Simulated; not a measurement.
All-electron atom: Tc XIX in [Ar] 3d7.

Method: Dirac Kohn-Sham, PBE, spin-unpolarised, spherical densities, finite nucleus; open shells are shared between the two j in proportion to 2j + 1; Fermi nuclear charge, rms radius 4.4112 fm; computed with a radial shooting solver on a logarithmic mesh with Libxc functionals.

Energy parts (Ry):
total: -8264.63553
kinetic: 8596.13596
electron-nucleus: -18954.02181
Hartree: 2314.34917
exchange-correlation: -221.09885

Orbitals (lengths in bohr, moments of r in powers of bohr; r(max) is where P^2 peaks):
orbital	occ.	eigenvalue (Ry)	<r^2>	<r>	r(max)	<r^4>
1s1/2	2	-1573.852	0.001586	0.03428	0.02228	6.518e-06
2s1/2	2	-258.8635	0.02617	0.1489	0.1262	0.001179
2p1/2	2	-242.0210	0.01971	0.1268	0.09804	0.0007782
2p3/2	4	-233.2905	0.02104	0.1314	0.1019	0.0008749
3s1/2	2	-74.27143	0.1822	0.3995	0.3647	0.05004
3p1/2	2	-67.85659	0.1760	0.3898	0.3502	0.04881
3p3/2	4	-66.23553	0.1840	0.3988	0.3588	0.05314
3d3/2	2.8	-55.21146	0.1574	0.3654	0.2958	0.04427
3d5/2	4.2	-54.88053	0.1596	0.3682	0.2982	0.04541
4s1/2	0	-33.18418	0.7905	0.8396	0.8174	0.8668
4p1/2	0	-30.77969	0.8225	0.8538	0.8297	0.9518
4p3/2	0	-30.31756	0.8475	0.8669	0.8438	1.009

The highest occupied level is 3d5/2 at -746.69 eV. The density falls to 0.001 e/bohr^3 at r = 1.22 bohr.

Time and hardware: the run behind this took 0.11 s (wall time) on one thread (processor not recorded).
